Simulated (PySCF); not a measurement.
# Telling isomers of C$_{5}$H$_{13}$FOSi$_{2}$ apart by NMR

Gas phase, one computed conformer, averaged over atoms made equivalent by symmetry, fast rotation or ring inversion, relativity neglected. Coordinates at the GFN2-xTB level; GIAO PBE0/pcSseg-1 shieldings; PySCF.

Scale: ¹H (31.72 ppm), ¹³C (186.93 ppm) against TMS (reference shieldings calculated alike). Splittings of carbon signals by F and P are missing where no couplings were computed. Where no couplings were computed, multiplicities follow the n + 1 count of equivalent neighbours, and m marks all less simple cases (inequivalent or close neighbours, rings, F or P nearby). Shifts are as computed. Against solution values, carbons near 30 ppm lie about +3 ppm off and those near 130 ppm about +5 ppm. Of 1211 compounds with measured shifts, 218 miss one by over three times the rms of a fit or turn the order of signals round; such compounds aren't used in these exercises. OH and NH positions are gas-phase values without hydrogen bonding to other molecules.

(1) Tabulate the signals of `C/C(=C\C[SiH3])O[SiH2]CF`, `CCOC/C([SiH3])=C/[SiH2]F`, `O[SiH2]/C(=C\C[SiH3])CCF` and their relative energies.

(2) What is the quickest way to tell C/C(=C\C[SiH3])O[SiH2]CF from O[SiH2]/C(=C\C[SiH3])CCF?

(3) What is the quickest way to tell C/C(=C\C[SiH3])O[SiH2]CF from CCOC/C([SiH3])=C/[SiH2]F?

(4) What is the quickest way to tell CCOC/C([SiH3])=C/[SiH2]F from O[SiH2]/C(=C\C[SiH3])CCF?

Results:

(1) 
| SMILES | carbon types | δC | δH | E rel. (kcal/mol) |
| --- | --- | --- | --- | --- |
| C/C(=C\C[SiH3])O[SiH2]CF | 1×C 1×CH 2×CH2 1×CH3 | 151.9, 111.8, 77.0, 15.5, 10.8 | 5.20 (t, 1H), 5.15 (m, 2H), 5.02 (m, 2H), 3.79 (t, 3H), 1.97 (s, 3H), 1.60 (m, 2H) | 13.5 |
| CCOC/C([SiH3])=C/[SiH2]F | 1×C 1×CH 2×CH2 1×CH3 | 171.9, 142.7, 77.1, 67.7, 13.7 | 6.75 (m, 1H), 5.53 (m, 2H), 4.23 (s, 2H), 4.02 (s, 3H), 3.85 (q, 2H), 1.24 (t, 3H) | 1.8 |
| O[SiH2]/C(=C\C[SiH3])CCF | 1×C 1×CH 3×CH2 | 152.7, 143.6, 93.3, 44.9, 19.3 | 6.58 (t, 1H), 5.08 (s, 2H), 4.76 (m, 2H), 3.84 (t, 3H), 2.43 (m, 2H), 2.16 (m, 2H), 1.76 (br s, 1H) | 0.0 |

Energies are electronic energies at PBE0/pcSseg-1 on these geometries, without zero-point or thermal terms, each for the one conformer computed, which needn't be the lowest.

(2) Both give the same number of carbon signals, but DEPT or the intensities differ. The first has an allylic methyl carbon (CH3) at 15.5 ppm, the second an alkene CH at 152.7 ppm. Their most deshielded carbons lie at 151.9 and 152.7 ppm. In the proton spectra the most deshielded non-exchanging signals are 5.20 (t, 1H) and 6.58 (t, 1H).

(3) Both give the same number of carbon signals, with the same numbers of each carbon type, so the positions decide. The first has an allylic sp3 CH2 bonded to Si at 10.8 ppm, the second an alkene CH at 142.7 ppm. Their most deshielded carbons lie at 151.9 and 171.9 ppm. In the proton spectra the most deshielded non-exchanging signals are 5.20 (t, 1H) and 6.75 (m, 1H).

(4) Both give the same number of carbon signals, but DEPT or the intensities differ. The first has a methyl carbon (CH3) at 13.7 ppm, the second an allylic sp3 CH2 bonded to Si at 19.3 ppm. Their most deshielded carbons lie at 171.9 and 152.7 ppm.

Time and hardware: 3 timed runs behind this (PBE0/pcSseg-1 NMR shielding; inputs of 22 atoms) took 43 to 63 s of wall time each, on one thread of Arm Neoverse V1 or Arm Neoverse V2. The hosts were shared with other jobs, which can slow a run.
